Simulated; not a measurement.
The gold ion Au4+, 75 electrons, occupied as [Xe] 4f14 5d7.

All-electron calculation, scalar-relativistic Kohn-Sham, XLYP, spin-polarised, spherical densities, finite nucleus; open shells are filled with parallel spins first (spin-orbit coupling, left out, can overturn this in heavy ions); Fermi nuclear charge, rms radius 5.4371 fm. Program: a radial shooting solver on a logarithmic mesh with Libxc functionals.

Energy parts (hartree):
total: -19005.6124
kinetic: 21254.2468
electron-nucleus: -47134.8311
Hartree: 7237.5206
exchange-correlation: -362.5487

Orbitals (lengths in bohr, moments of r in powers of bohr; r(max) is where P^2 peaks):
| orbital | occ. | eigenvalue (hartree) | <r> | r(max) | <r^4> |
|---|---|---|---|---|---|
| 1s up | 1 | -2969.613 | 0.01687 | 0.01042 | 4.248e-07 |
| 1s down | 1 | -2969.613 | 0.01687 | 0.01042 | 4.248e-07 |
| 2s up | 1 | -525.6106 | 0.07113 | 0.06018 | 0.00006225 |
| 2s down | 1 | -525.6011 | 0.07113 | 0.06018 | 0.00006225 |
| 2p up | 3 | -454.8194 | 0.06424 | 0.04981 | 0.00005050 |
| 2p down | 3 | -454.8115 | 0.06424 | 0.04981 | 0.00005050 |
| 3s up | 1 | -125.5374 | 0.1839 | 0.1696 | 0.002251 |
| 3s down | 1 | -125.5337 | 0.1839 | 0.1696 | 0.002251 |
| 3p up | 3 | -104.9944 | 0.1851 | 0.1690 | 0.002473 |
| 3p down | 3 | -104.9903 | 0.1851 | 0.1690 | 0.002473 |
| 3d up | 5 | -83.00775 | 0.1677 | 0.1376 | 0.001901 |
| 3d down | 5 | -83.00080 | 0.1677 | 0.1376 | 0.001901 |
| 4s up | 1 | -28.75980 | 0.4071 | 0.3826 | 0.05048 |
| 4s down | 1 | -28.75028 | 0.4071 | 0.3827 | 0.05047 |
| 4p up | 3 | -22.02016 | 0.4335 | 0.4027 | 0.06752 |
| 4p down | 3 | -22.01128 | 0.4335 | 0.4027 | 0.06747 |
| 4d up | 5 | -13.91830 | 0.4584 | 0.4102 | 0.09356 |
| 4d down | 5 | -13.90804 | 0.4582 | 0.4103 | 0.09329 |
| 4f up | 7 | -4.92379 | 0.4984 | 0.3753 | 0.1853 |
| 4f down | 7 | -4.90934 | 0.4971 | 0.3753 | 0.1819 |
| 5s up | 1 | -5.92107 | 0.9221 | 0.8473 | 1.308 |
| 5s down | 1 | -5.85827 | 0.9190 | 0.8449 | 1.292 |
| 5p up | 3 | -4.11514 | 1.055 | 0.9492 | 2.333 |
| 5p down | 3 | -4.03913 | 1.052 | 0.9459 | 2.319 |
| 5d up | 5 | -2.05204 | 1.383 | 1.170 | 7.768 |
| 5d down | 2 | -1.97033 | 1.393 | 1.167 | 8.163 |

The highest occupied level is 5d down at -53.615 eV. The density falls to 0.001 e/bohr^3 at r = 3.12 bohr.

The calculation behind this took 0.27 s of wall time on one thread (processor not recorded).
